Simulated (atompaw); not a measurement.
# Building the PAW (atompaw) potential for neptunium (Np) (PBE, scalar-relativistic).

| Quantity | Value |
| --- | --- |
| Element | neptunium (Np) |
| Generator | atompaw 4.2.0.5 |
| Type | PAW |
| Functional | PBE |
| Relativity | scalar-relativistic |
| Frozen core | [Xe] 4f14 5d10 |
| Valence charge | 15 |
| Reference configuration | 5f4 6s2 6p6 6d1 7s1 7p0 (charge +1) |
| Partial waves | 6s (bound): rc 2.60 bohr; 7s (bound): rc 1.95 bohr; 6p (bound): rc 3.00 bohr; 7p (bound, empty): rc 3.00 bohr; 6d (bound): rc 3.00 bohr; 6d channel at 2.9 Ry: rc 3.00 bohr; 5f (bound): rc 3.00 bohr; 5f channel at -0.2 Ry: rc 1.95 bohr |
| Local potential | bessel scheme, radius 3.00 bohr |
| Core correction | smooth core density matched at 1.90 bohr |
| Augmentation charge | gaussian compensation charge, radius 2.80 bohr; PAW radius 3.00 bohr; waves and projectors: custom rrkj gramschmidtortho |

All-electron outer shells of the reference configuration (PBE, scalar-relativistic, ld1.x):

```csv
shell,level (eV),outermost node (bohr),outermost maximum (bohr)
5p,-223.52,0.40,0.69
5d,-110.81,0.42,0.78
6s,-56.13,0.76,1.32
6p,-30.17,0.87,1.58
5f,-10.42,0.43,1.02
7s,-9.45,1.70,3.25
6d,-7.90,1.05,2.29
7p,-5.38,2.14,4.39
```

Calculated quality:

| Item | Value |
| --- | --- |
| Cutoffs needed | 15 Ry and 21 Ry (the cutoffs (Ry, on a coarse ladder) from which the occupation-weighted sum of valence levels, in a spherical-Bessel basis at the reference potential, stays within 10 and 1 mRy of its value at 400 Ry) |
| Ghost test | no extra level below or beside the all-electron valence levels (s, p, d, f tested) (spherical-Bessel basis up to 400 Ry, 20 bohr box) |
| Lowest eigenvalue of the overlap operator | 0.08 (p channel) |
| Overlap eigenvalues printed by atompaw (projector basis) | 0.194, 0.446, 1.3, 1.44, 2.69, 5.56, 12.5, 50.1 |
| Share of each valence orbital outside the PAW sphere | 6s 0 %, 7s 71 %, 6p 4 %, 7p 92 %, 6d 40 %, 5f 3 % |

Generation and tests took about 12 s on one core of a shared server CPU.
